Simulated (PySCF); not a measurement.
Two species compared at the same levels of theory.

First species: C₇H₇NO₂.
SMILES: `COC(=O)c1ccccn1`

Second species: 3-nitrotoluene, C₇H₇NO₂.
Z-matrix (Å and degrees, PBE0-D3(BJ)/def2-SVP geometry), rows numbered from 1:
```
C 
C   1  1.5006
C   2  1.4029  1  120.73
C   3  1.3930  2  121.49  1   179.45
C   4  1.3922  3  120.33  2    -0.14
C   5  1.3889  4  117.87  3     0.31
N   6  1.4702  5  118.76  4   179.94
O   7  1.2109  6  117.56  5  -175.78
O   7  1.2107  6  117.35  5     4.34
C   6  1.3912  5  122.57  4    -0.19
H   1  1.1010  2  111.18  3    55.60
H   1  1.0982  2  111.49  3   176.22
H   1  1.1013  2  110.97  3   -63.53
H   3  1.0935  2  119.12  1    -0.58
H   4  1.0921  3  119.96  2   179.96
H   5  1.0896  4  122.63  3  -179.78
H  10  1.0906  2  121.67  1     0.80
```

Levels: CAM-B3LYP/def2-SVPD for dipole moment, HOMO energy, LUMO energy, HOMO–LUMO gap, static isotropic polarisability and electronic spatial extent ⟨r²⟩ about the centre of nuclear charge; TDDFT CAM-B3LYP/def2-SVPD for lowest singlet excitation; PBE0-D3(BJ)/def2-SVP for rotational constant A and rotational constant C. Geometries: PBE0-D3(BJ)/def2-SVP. Each species is one conformer at its optimised geometry, gas phase, non-relativistic unless stated. Electronic properties by PySCF.

The conformers computed, where there is a choice (atom-mapped SMILES and torsion angles):
- `[CH3:1][O:2][C:3](=[O:4])[c:5]1[cH:6][cH:7][cH:8][cH:9][n:10]1`: C1–O2–C3–O4 0°, O2–C3–C5–C6 179°
- `[CH3:1][c:2]1[cH:3][cH:4][cH:5][c:6]([N+:7](=[O:8])[O-:9])[cH:10]1`: C5–C6–N7–O8 -176°

Values for the first species:

* Dipole moment: 1.89 D
* HOMO energy: -9.02 eV
* LUMO energy: -0.65 eV
* HOMO–LUMO gap: 8.37 eV
* Lowest singlet excitation: 4.50 eV
* Static isotropic polarisability: 94.6 au
* Electronic spatial extent ⟨r²⟩ about the centre of nuclear charge: 1569 bohr²
* Rotational constant A: 3.631 GHz
* Rotational constant C: 0.704 GHz

(1) Estimate the same properties for the second species, and the change in each.

## Answers

(1) 
```tsv
property	first	second	second less first
dipole moment	1.89 D	5.05 D	+3.16 D
HOMO energy	-9.02 eV	-8.99 eV	+0.03 eV
LUMO energy	-0.65 eV	-1.49 eV	-0.84 eV
HOMO–LUMO gap	8.37 eV	7.50 eV	-0.87 eV
lowest singlet excitation	4.50 eV	4.07 eV	-0.43 eV
static isotropic polarisability	94.6 au	98.2 au	+3.6 au
electronic spatial extent ⟨r²⟩ about the centre of nuclear charge	1569 bohr²	1511 bohr²	-58 bohr²
rotational constant A	3.631 GHz	2.680 GHz	-0.951 GHz
rotational constant C	0.704 GHz	0.725 GHz	+0.021 GHz
```

On the first: The dipole equals about 6.3 × 10⁻³⁰ C·m (1 D = 3.33564 × 10⁻³⁰ C·m). The principal polarisabilities are 57.6, 98.2 and 128.0 au; their mean is the isotropic value.

On the second: The polarisability is 14.55 Å³ as a volume (1 au = 0.148185 Å³), or 1.36 au for each of the 72 electrons. S1 lies 3.43 eV below the HOMO–LUMO gap; its leading configuration is HOMO−2→LUMO, weight 0.89.

Wall times with 17 atoms in the input: PBE0-D3(BJ)/def2-SVP geometry optimisation (2 runs), 1.7 to 2.3 min each; TDDFT CAM-B3LYP/def2-SVPD (2 runs), 73 s to 7.6 min each. They ran on one thread of Intel Xeon Platinum 8488C (where recorded). This isn't a like-for-like benchmark. Some hosts were shared, so the times are rough.
